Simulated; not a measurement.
Two structures of CH7F2Ga, closed shell, reached by relaxing down either side of one saddle point (PBE0-D4/def2-TZVP). Energies are electronic, without zero-point energy. Computed with an electronic-structure code (basis: def2-TZVPP and def2-QZVPP); correlated methods freeze the cores. Filled d shells of the heavier atoms are correlated. The def2 sets are not built for correlating such inner shells, so the correlated values are less sure here. Extrapolation: Hartree–Fock as exp(−7.88 √X), correlation as X^−2.97. First:

```
atom    x (Å)    y (Å)    z (Å)
 Ga1  -1.2793   0.0100  -0.6680
  C2   0.6881   0.2964  -0.8993
  H3  -1.8631  -1.3722  -1.1258
  H4  -2.1751   1.2854  -0.4886
  H5  -0.2593  -0.4650   1.8129
  F6  -1.1605  -0.4999   1.5171
  H7   1.4915  -0.0585   0.9744
  F8   1.3241  -0.2927   1.8691
  H9   0.8817   0.5690  -1.9412
 H10   1.2790  -0.6143  -0.7359
 H11   1.0729   1.1421  -0.3147
```

Second:

```
11
angstrom
Ga -1.5837 -0.2079 -0.2837
C 1.1732 0.2484 -0.8585
H -1.6888 -1.2257 -1.4481
H -1.9452 1.2847 -0.0779
H -0.1164 -0.3269 2.2442
F -1.1799 -1.0258 1.2644
H 0.9812 0.3247 0.2151
F 0.5656 0.2050 2.6161
H 0.4459 0.8128 -1.4521
H 1.2016 -0.7930 -1.1767
H 2.1465 0.7039 -1.0427
```

Task: Which bonds change from the first to the second?

Result: CH₅Ga ([CH3][GaH2]) + HF + HF → GaH₂F ([F][GaH2]) + CH₄ + HF; bonds formed: Ga1–F6, C2–H7, H5–F8; bonds broken: Ga1–C2, H5–F6, H7–F8.

Task: Give the saddle point's structure and its height above each. (To be estimated.)

Result: The calculation gives: 0.466 eV above the first and 1.478 eV above the second (CCSD(T) at an estimated basis limit (MP2 extrapolated from triple and quadruple zeta, plus CCSD(T) − MP2 in triple zeta)).
```
11
angstrom
Ga -1.1805 -0.0483 -0.3697
C 0.8947 0.1788 -0.7832
H -1.6464 -1.2638 -1.2233
H -1.8581 1.3323 -0.1174
H -0.2466 -0.4464 1.8309
F -1.1654 -0.8315 1.5048
H 0.7879 0.2115 0.6440
F 0.8661 0.1248 1.7730
H 0.5114 0.6590 -1.6951
H 1.3318 -0.7782 -1.0645
H 1.7050 0.8620 -0.4995
```

The T1 diagnostic stays at or below 0.013. The end structure is not quite a true minimum (one mode of 26i cm⁻¹).

Labels in which every atom is bracketed show which atoms are joined, not bond orders.

For scale, one of the runs: CCSD(T)/def2-TZVPP, 239 basis functions, launched by `dft run in.yaml --threads 8 --pin off --events-out ev --progress --plain --max-ram 19148MiB`. The run took 94 s on 8 CPU threads of an Arm Neoverse V2 (shared host), with 4.9 GiB of host memory at its peak.
